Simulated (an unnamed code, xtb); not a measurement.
One start, two levels: AlGaBr2, start arrangement: two intended bridges, planar ring.

```xyz
4

Al    -0.5586    -1.1840    -1.2463
Ga     0.5586     1.1840     1.2463
Br    -0.0988     1.3778    -1.2647
Br     0.0988    -1.3778     1.2647
```
Charge 0, spin multiplicity 1.

With GFN2-xTB as run in xtb 6.7.1 the first stationary point (minimum) lies 4.12 kcal/mol below the start; the network of the start is kept, and the end is planar, 4 bonds (1 Al with 2 neighbours, 2 Br with 2 neighbours, 1 Ga with 2 neighbours), SMILES [Al]1<-[Br][Ga]<-[Br]1; point group C2v.

Task: What does B3LYP (VWN5)-D3(BJ)/def2-TZVP, restricted as run in the unnamed code give from the same start?

Result: The same connectivity: the first stationary point (minimum) lies 1.86 kcal/mol below the start; the network of the start is kept, and the end is planar, 4 bonds (1 Al with 2 neighbours, 2 Br with 2 neighbours, 1 Ga with 2 neighbours), SMILES [Al]1<-[Br][Ga]<-[Br]1; point group C2v.
Bond lengths (Å): Al1–Br3 2.651, Al1–Br4 2.651, Ga2–Br3 2.718, Ga2–Br4 2.718; angles (°): Br3–Al1–Br4 89.6, Br3–Ga2–Br4 86.8, Al1–Br3–Ga2 91.8, Al1–Br4–Ga2 91.8.  Bonds are judged by distance (1.2 times the sum of covalent radii, 1.32 for bridging hydrogen, 1.5 where pieces are held stiffly; atoms across a flat four-ring of two O, N, S or halogen bridges, and doubly bridged s-block atoms, are not joined).
